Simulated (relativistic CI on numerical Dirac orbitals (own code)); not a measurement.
## Energy levels of Cn XC

Computed by Dirac-Coulomb-Breit CI, separate exchange-only KLI orbitals for each configuration, model QED (radiative potential, 1s self-energy scaled to tabulated hydrogen-like ionisation energies up to Z = 110 and extrapolated), unscaled Slater integrals (own radial code, finite nucleus).

CI space (outside the closed core [Ne]): 3s²3p⁶3d⁵, 3s²3p⁵3d⁶, 3s²3p⁴3d⁷, 3s3p⁶3d⁶, 3p⁶3d⁷, 3s3p⁵3d⁷, 3s²3p⁶3d⁴4s, 3s²3p⁶3d⁴4p, 3s²3p⁴3d⁶4s, 3s²3p⁶3d⁴4d, 3s²3p⁵3d⁵4s, 3s²3p⁶3d⁴4f, 3s²3p⁶3d³4s², 3s²3p⁴3d⁶4p, 3s²3p⁵3d⁵4p, 3s²3p⁶3d³4s4p, 3s3p⁵3d⁶4s, 3s²3p⁶3d³4s4d, 3s²3p⁶3d⁴5s, 3s²3p⁶3d³4p², 3s²3p⁵3d⁴4s², 3s3p⁶3d⁵4s, 3s²3p⁶3d⁴5d, 3s²3p⁶3d⁴5g, 3s²3p⁶3d³4d², 3p⁶3d⁵4s². Levels of other configurations are missing.

The lowest level is 3s²3p⁶3d⁵ ²D5/2, with 29 % of that term; Hund's rules for 3s²3p⁶3d⁵ give ⁶S with J = 5/2, of which the calculation keeps J, while another term leads.

```csv
No.,Configuration,Term,J,E (10³ cm⁻¹),%,Lifetime (s),jj configuration (%)
1,3s²3p⁶3d⁵,²D,5/2,0.0,29,,3d5/2 (100)
2,3s²3p⁶3d⁵,⁴P,5/2,3838.7,27,6.66e-10,3d3/2^3 3d5/2^2 (100)
3,3s²3p⁶3d⁵,²H,11/2,3954.4,49,,3d3/2^3 3d5/2^2 (100)
4,3s²3p⁶3d⁵,⁴G,7/2,3969.3,28,1.66e-09,3d3/2^3 3d5/2^2 (100)
5,3s²3p⁶3d⁵,⁴D,3/2,4019.3,36,8.01e-10,3d3/2^3 3d5/2^2 (100)
6,3s²3p⁶3d⁵,²G,9/2,4061.4,40,1.82e-06,3d3/2^3 3d5/2^2 (100)
7,3s²3p⁶3d⁵,²D,5/2,4133.9,45,1.16e-07,3d3/2^3 3d5/2^2 (100)
8,3s²3p⁶3d⁵,²G,7/2,4186.8,39,2.38e-08,3d3/2^3 3d5/2^2 (100)
9,3s²3p⁶3d⁵,²S,1/2,4235.5,39,5.32e-07,3d3/2^3 3d5/2^2 (99)
10,3s²3p⁶3d⁵,²D,3/2,4488.1,69,2.13e-08,3d3/2^3 3d5/2^2 (99)
11,3s²3p⁶3d⁵,⁶S,5/2,7801.7,41,3.83e-10,3d3/2^2 3d5/2^3 (100)
12,3s²3p⁶3d⁵,⁴G,11/2,7887.5,52,9.65e-10,3d3/2^2 3d5/2^3 (100)
13,3s²3p⁶3d⁵,⁴D,7/2,7915.6,53,6.49e-10,3d3/2^2 3d5/2^3 (100)
14,3s²3p⁶3d⁵,⁴G,9/2,7927.1,66,9.65e-10,3d3/2^2 3d5/2^3 (100)
15,3s²3p⁶3d⁵,²I,13/2,7928.1,100,5.20e-09,3d3/2^2 3d5/2^3 (100)
16,3s²3p⁶3d⁵,⁴D,1/2,8044.6,80,5.11e-10,3d3/2^2 3d5/2^3 (100)
17,3s²3p⁶3d⁵,²F,5/2,8048.8,43,7.35e-10,3d3/2^2 3d5/2^3 (100)
18,3s²3p⁶3d⁵,⁴P,3/2,8051.0,54,4.36e-10,3d3/2^2 3d5/2^3 (100)
19,3s²3p⁶3d⁵,²H,9/2,8105.4,54,7.31e-10,3d3/2^2 3d5/2^3 (100)
20,3s²3p⁶3d⁵,²G,7/2,8135.6,61,2.07e-09,3d3/2^2 3d5/2^3 (100)
21,3s²3p⁶3d⁵,²D,3/2,8176.3,80,1.66e-09,3d3/2^2 3d5/2^3 (99)
22,3s²3p⁶3d⁵,⁴F,5/2,8198.5,66,6.18e-10,3d3/2^2 3d5/2^3 (100)
23,3s²3p⁶3d⁵,²G,7/2,8267.4,50,1.41e-09,3d3/2^2 3d5/2^3 (100)
24,3s²3p⁶3d⁵,⁴P,1/2,8288.0,53,9.57e-10,3d3/2^2 3d5/2^3 (99)
25,3p⁵3d⁶(3F),⁴G°,11/2,8317.0,44,1.37e-11,3p3/2^3 3d5/2^2 (100)
26,3s²3p⁶3d⁵,²G,9/2,8392.8,82,2.53e-09,3d3/2^2 3d5/2^3 (100)
27,3p⁵3d⁶(1D),²D°,5/2,8447.4,32,1.08e-11,3p3/2^3 3d5/2^2 (100)
28,3p⁵3d⁶(3F),⁴F°,9/2,8462.8,38,1.27e-11,3p3/2^3 3d5/2^2 (100)
29,3p⁵3d⁶(3P),⁴D°,7/2,8524.2,36,7.70e-13,3p3/2^3 3d5/2^2 (100)
30,3p⁵3d⁶(1D),²P°,1/2,8625.2,44,1.25e-11,3p3/2^3 3d5/2^2 (100)
31,3s²3p⁶3d⁵,²P,3/2,8630.3,74,2.54e-09,3d3/2^2 3d5/2^3 (100)
32,3s²3p⁶3d⁵,²D,5/2,8698.5,84,1.85e-09,3d3/2^2 3d5/2^3 (100)
33,3p⁵3d⁶(3F),²F°,7/2,8808.0,30,2.54e-13,3p3/2^3 3d5/2^2 (100)
34,3p⁵3d⁶(1S),²P°,3/2,8935.9,37,2.97e-12,3p3/2^3 3d5/2^2 (99)
35,3p⁵3d⁶(3F),²D°,5/2,9091.9,30,7.40e-14,3p3/2^3 3d5/2^2 (99)
36,3p⁵3d⁶(1S),²P°,3/2,9107.3,28,8.81e-14,3p3/2^3 3d5/2^2 (100)
37,3s²3p⁶3d⁵,⁴P,5/2,11919.3,31,2.93e-10,3d3/2 3d5/2^4 (100)
38,3s²3p⁶3d⁵,²H,11/2,12026.8,51,5.68e-10,3d3/2 3d5/2^4 (100)
39,3s²3p⁶3d⁵,²F,7/2,12040.8,28,4.17e-10,3d3/2 3d5/2^4 (100)
40,3s²3p⁶3d⁵,⁴D,3/2,12095.7,34,3.35e-10,3d3/2 3d5/2^4 (100)
41,3s²3p⁶3d⁵,²G,9/2,12139.3,45,5.82e-10,3d3/2 3d5/2^4 (100)
42,3s²3p⁶3d⁵,²D,5/2,12214.3,51,5.64e-10,3d3/2 3d5/2^4 (100)
43,3p⁵3d⁶(5D),⁶F°,11/2,12226.8,46,8.89e-12,3p3/2^3 3d3/2^3 3d5/2^3 (99)
44,3s²3p⁶3d⁵,²G,7/2,12265.2,43,5.72e-10,3d3/2 3d5/2^4 (100)
45,3p⁵3d⁶(5D),⁶F°,9/2,12265.5,35,4.02e-12,3p3/2^3 3d3/2^3 3d5/2^3 (100)
46,3p⁵3d⁶(3G),⁴H°,13/2,12266.3,66,3.83e-12,3p3/2^3 3d3/2^3 3d5/2^3 (100)
47,3s²3p⁶3d⁵,²S,1/2,12344.0,40,5.78e-10,3d3/2 3d5/2^4 (99)
48,3p⁵3d⁶(3H),⁴I°,15/2,12351.2,63,2.86e-11,3p3/2^3 3d3/2^3 3d5/2^3 (100)
49,3p⁵3d⁶(3P),⁴P°,5/2,12379.7,24,1.81e-12,3p3/2^3 3d3/2^3 3d5/2^3 (100)
50,3p⁵3d⁶(3F),²D°,3/2,12382.7,31,2.16e-12,3p3/2^3 3d3/2^3 3d5/2^3 (100)
51,3p⁵3d⁶(3F),⁴F°,7/2,12385.3,32,5.87e-13,3p3/2^3 3d3/2^3 3d5/2^3 (100)
52,3p⁵3d⁶(5D),⁶D°,9/2,12399.0,23,5.52e-13,3p3/2^3 3d3/2^3 3d5/2^3 (100)
53,3p⁵3d⁶(3G),²F°,7/2,12427.6,35,1.30e-12,3p3/2^3 3d3/2^3 3d5/2^3 (100)
54,3p⁵3d⁶(3H),²I°,13/2,12469.6,46,6.03e-13,3p3/2^3 3d3/2^3 3d5/2^3 (100)
55,3p⁵3d⁶(3G),⁴G°,11/2,12500.7,42,5.23e-13,3p3/2^3 3d3/2^3 3d5/2^3 (100)
56,3p⁵3d⁶(3D),⁴P°,1/2,12517.5,35,3.48e-12,3p3/2^3 3d3/2^3 3d5/2^3 (100)
57,3p⁵3d⁶(1F),²G°,9/2,12519.0,33,1.39e-12,3p3/2^3 3d3/2^3 3d5/2^3 (100)
58,3p⁵3d⁶(3D),²P°,3/2,12553.5,26,7.16e-13,3p3/2^3 3d3/2^3 3d5/2^3 (100)
59,3p⁵3d⁶(3P),⁴D°,7/2,12583.9,30,3.67e-12,3p3/2^3 3d3/2^3 3d5/2^3 (100)
60,3s²3p⁶3d⁵,²D,3/2,12588.6,72,5.30e-10,3d3/2 3d5/2^4 (100)
61,3p⁵3d⁶(3F),⁴D°,5/2,12662.2,19,1.97e-13,3p3/2^3 3d3/2^3 3d5/2^3 (100)
62,3p⁵3d⁶(3F),⁴G°,9/2,12706.2,36,1.22e-12,3p3/2^3 3d3/2^3 3d5/2^3 (100)
63,3p⁵3d⁶(1S),²P°,3/2,12728.9,35,4.37e-13,3p3/2^3 3d3/2^3 3d5/2^3 (99)
64,3p⁵3d⁶(5D),⁴D°,5/2,12733.9,42,3.24e-13,3p3/2^3 3d3/2^3 3d5/2^3 (100)
65,3p⁵3d⁶(1G),²H°,11/2,12793.8,59,1.02e-11,3p3/2^3 3d3/2^3 3d5/2^3 (100)
66,3p⁵3d⁶(1F),²F°,7/2,12811.2,41,2.32e-13,3p3/2^3 3d3/2^3 3d5/2^3 (100)
67,3p⁵3d⁶(1F),²F°,5/2,12843.7,25,1.86e-13,3p3/2^3 3d3/2^3 3d5/2^3 (99)
68,3p⁵3d⁶(1D),²F°,7/2,12849.7,26,2.43e-13,3p3/2^3 3d3/2^3 3d5/2^3 (99)
69,3p⁵3d⁶(3P),²D°,3/2,12878.7,41,3.02e-13,3p3/2^3 3d3/2^3 3d5/2^3 (100)
70,3p⁵3d⁶(3D),⁴P°,1/2,12903.4,32,1.63e-13,3p3/2^3 3d3/2^3 3d5/2^3 (99)
```

Energies count from the lowest computed level; ° marks odd parity; lifetimes are radiative, by E1, M1, E2, M2 decay to levels of this space only; some are left blank where a channel outside the calculation adds to the decay or the decay crosses a small, uncertain gap. Percentages are summed over parent terms; the parents shown are those of the largest component, closed shells are left out there. Filled j subshells are mostly left out of the jj labels.

The mean weight of the leading LS term, summed over parents, in these 70 levels is 45 %, and that of the leading jj configuration (from the same eigenvectors) 100 %, so jj coupling describes them better and the LS labels are nominal.

At this charge energies of transitions that change n are usually good to better than 1 %, and those within a shell (Δn = 0) to a few per cent.

LS names give the leading component of a level, which can be under half, so a name can repeat, a term be missing and a line seem to break the LS rules.

The run behind this took 19 s on one thread (processor not recorded).
